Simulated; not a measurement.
Results of a calculation; reference values are marked as such.
Q: The mean radii <r> (bohr) of the occupied orbitals of an atom or ion are listed with their occupations. Code: a radial shooting solver on a logarithmic mesh with Libxc functionals. Model: Dirac Kohn-Sham, LDA (Slater exchange, Perdew-Wang correlation), spin-unpolarised, spherical densities, finite nucleus; Fermi nuclear charge, rms radius of each element as measured or else 0.836 A^(1/3) + 0.57 fm.

orbital  occ.      <r>
1s1/2       2  0.01163
2s1/2       2  0.04785
2p1/2       2  0.03804
2p3/2       4  0.04971
3s1/2       2   0.1251
3p1/2       2   0.1165
3p3/2       4   0.1372
3d3/2       4   0.1174
3d5/2       6   0.1233
4s1/2       2   0.2659
4p1/2       2   0.2617
4p3/2       4   0.2983
4d3/2       4   0.2890
4d5/2       4   0.2989
4f5/2       6   0.2761
4f7/2       8   0.2806
5s1/2       1   0.4931
6s1/2       2   0.7958

Name the element and its charge. Open shells, if any, fill j = l - 1/2 first.

A: Z = 102, nobelium, charge +41: No41+ in [Kr] 4d8 4f14 5s1 6s2. The 1s radius gives Z: for a bare nucleus <r> = (2 gamma + 1)/(2Z) with gamma = sqrt(1 - (Z/c)^2), 0.01145 bohr for Z = 102, and screening makes it slightly larger (0.01163 here). The occupations add up to 61, and the charge is Z minus that.

Timing: the run behind this needed 0.18 s of wall time on one thread (processor not recorded).
